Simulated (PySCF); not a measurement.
Electrostatic solvation of a mixed set.

All values: CAM-B3LYP/def2-SVPD (PySCF, non-relativistic), each on one gas-phase PBE0-D3(BJ)/def2-SVP geometry that isn't relaxed in the solvent. The solvent is an IEF-PCM continuum (van der Waals radii × 1.2). The model holds no explicit solvent molecules, cavitation or dispersion.

Task: Order them by E(solvent) − E(gas) in acetone (ε = 20.49), most negative first (kcal/mol).
A. `[CH3:1][C:2](=[O:3])[O:4][CH2:5][S@@+:6]([CH3:7])[AlH3-:8]` with C1–C2–O4–C5 170°, C2–O4–C5–S6 -126°, O4–C5–S6–C7 -63°
B. `[CH2:1]=[C:2]([CH2:3][SiH3:4])[CH2:5][Cl:6]` with C1–C2–C3–Si4 -96°, C1–C2–C5–Cl6 -121°
C. `[SiH3:1][C@H:2]1[CH2:3][C@H:4]([Cl:5])[CH2:6]1` with Si1–C2–C3–C4 99°, C2–C3–C4–Cl5 141°, C3–C4–C6–C2 -19°, Si1–C2–C6–C4 -99°
D. `[H]/[N:1]=[CH:2]\[SiH2:3][N:4]([SiH3:5])[SiH3:6]` with N1–C2–Si3–N4 -4°, C2–Si3–N4–Si5 -81°
E. `[Cl:1][SiH:2]1[CH2:3][CH2:4][CH2:5][CH2:6]1` with Cl1–Si2–C3–C4 125°, Si2–C3–C4–C5 -33°, C3–C4–C5–C6 50°, C4–C5–C6–Si2 -39°

Result: A (-10.4), D (-4.2), B (-3.2), C (-2.8), E (-2.1).

```json
{"SMILES": "CC(=O)OC[S@@+](C)[AlH3-]", "charge": "0", "ΔE (kcal/mol)": "-10.4", "polarisation term (kcal/mol)": "-12.2", "HOMO shift (eV)": "-0.29", "dipole gas (D)": "4.74", "dipole solvent (D)": "6.23", "atoms": "19", "lowest singlet, gas (eV)": "6.00", "lowest singlet, solvent (eV)": "6.11"}
{"SMILES": "[H]/N=C\\[SiH2]N([SiH3])[SiH3]", "charge": "0", "ΔE (kcal/mol)": "-4.2", "polarisation term (kcal/mol)": "-5.0", "HOMO shift (eV)": "-0.01", "dipole gas (D)": "2.08", "dipole solvent (D)": "2.72", "atoms": "16", "lowest singlet, gas (eV)": "4.39", "lowest singlet, solvent (eV)": "4.49"}
{"SMILES": "C=C(C[SiH3])CCl", "charge": "0", "ΔE (kcal/mol)": "-3.2", "polarisation term (kcal/mol)": "-3.7", "HOMO shift (eV)": "+0.18", "dipole gas (D)": "1.57", "dipole solvent (D)": "2.07", "atoms": "15", "lowest singlet, gas (eV)": "6.49", "lowest singlet, solvent (eV)": "6.33"}
{"SMILES": "[SiH3][C@H]1C[C@H](Cl)C1", "charge": "0", "ΔE (kcal/mol)": "-2.8", "polarisation term (kcal/mol)": "-3.3", "HOMO shift (eV)": "+0.05", "dipole gas (D)": "1.78", "dipole solvent (D)": "2.29", "atoms": "15", "lowest singlet, gas (eV)": "7.33", "lowest singlet, solvent (eV)": "7.39"}
{"SMILES": "Cl[SiH]1CCCC1", "charge": "0", "ΔE (kcal/mol)": "-2.1", "polarisation term (kcal/mol)": "-2.4", "HOMO shift (eV)": "+0.13", "dipole gas (D)": "2.27", "dipole solvent (D)": "2.96", "atoms": "15", "lowest singlet, gas (eV)": "7.29", "lowest singlet, solvent (eV)": "7.27"}
```

The polarisation term is half the interaction of the solute with the induced surface charges. Singlets are vertical TDDFT energies (frozen core, non-equilibrium response), the lowest in each medium.

Run times: 10 timed runs behind this (TDDFT CAM-B3LYP/def2-SVPD; inputs of 15 to 19 atoms) needed 37 s to 11 min of wall time each (median 89 s), on one thread of Arm Neoverse V1 or Arm Neoverse V2 (where recorded). Some hosts were shared with other jobs, which can slow a run.
